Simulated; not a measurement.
Species: C12H30CoN8 (charge +3) with the pieces (SMILES) C1CNCN2CNCCNCN(CN1)CNCCNC2, charge 3, multiplicity 1, gas phase. Level: PBE-D3(BJ)/def2-SVP. The multiplicity was assumed; other spin states weren't computed. The geometry has D3 symmetry (within 0.05 Å) and had no frequency check at the DFT level, so a distortion to lower symmetry isn't ruled out. 1 Ha = 27.2114 eV.

| state (all at the geometry of the parent) | total energy (Ha) |
|---|---|
| parent, N electrons | -2293.12107 |
| N − 1 electrons | -2292.44331 |
| N + 1 electrons | -2293.53873 |

The Kohn–Sham HOMO–LUMO gap of the parent is 2.39 eV, and the atom farthest from the centroid lies 3.9 Å from it.

Q: Work out the vertical ionisation energy, the vertical electron affinity and the fundamental gap. Read what the fundamental gap exceeds the Kohn–Sham gap by as a charging energy e²/C, and give C and the radius of a conducting sphere of that capacitance.

A: IE = E(N − 1) − E(N) = 0.67776 Ha = 18.44 eV. EA = E(N) − E(N + 1) = 0.41766 Ha = 11.37 eV. Both are measured against an electron at rest far away. Fundamental gap IE − EA = 7.07 eV. Charging energy U = 7.07 − 2.39 = 4.68 eV. C = e²/U = 0.1602 aF·eV / 4.68 eV = 0.034 aF. A sphere has C = 4πε₀R, so R = 14.40 eV·Å / U = 3.1 Å, against 3.9 Å to the farthest nucleus. The reading is a model: it holds as far as a semilocal functional adds the electron as a classical charge, and a dielectric around the species lowers U.
